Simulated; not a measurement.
Ge-F bond lengths (Å) of neutral closed-shell molecules, written as SMILES: in each the longest such bond at B3LYP-D3(BJ)/def2-TZVP, beside the same bond after optimisation at HF/STO-3G from that structure, whose symmetry is kept, so that a structure may be a saddle point there. def2-TZVP carries scalar-relativistic core potentials past Kr, while STO-3G is all-electron and non-relativistic. B3LYP-D3(BJ)/def2-TZVP serves to compare with and is no measurement.

The rows were drawn at random among computed neutral closed-shell members with both values; the withheld row is one of them. Species whose geometry shows other bonds than their SMILES are left out. Runs that failed or changed their bonding are left out, and none for the size of its difference.

```
species                                               HF/STO-3G (x)  B3LYP-D3(BJ)/def2-TZVP (y)
----------------------------------------------------  ----------------------  --------------------------
[F][GeH]([F])[F] [trifluorogermane]                                    1.671                       1.718
[F][Ge]([F])([I])[F]                                                   1.664                       1.716
[O]=[Ge]([F])[F]                                                       1.676                       1.714
[CH3][Ge]([CH3])([F])[F] [difluoro(dimethyl)germane]                   1.682                       1.748
[F][Ge][F]                                                             1.649                       1.758
[CH3][Ge]([CH3])([CH3])[F]                                             1.694                       1.771
```

Task: Fit a constant shift, y = x + a, and use it for [Cl][Ge]([Cl])([F])[Cl], where HF/STO-3G gives 1.655 Å.

Result: The mean of y - x is a = 0.0648 Å, and the rows scatter about it by 0.0235 Å (root mean square). Prediction for [Cl][Ge]([Cl])([F])[Cl]: 1.720 Å. The length at B3LYP-D3(BJ)/def2-TZVP is 1.722 Å, so the fit misses by -0.002 Å, against -0.067 Å without it. The fit is meant for species like these alone.
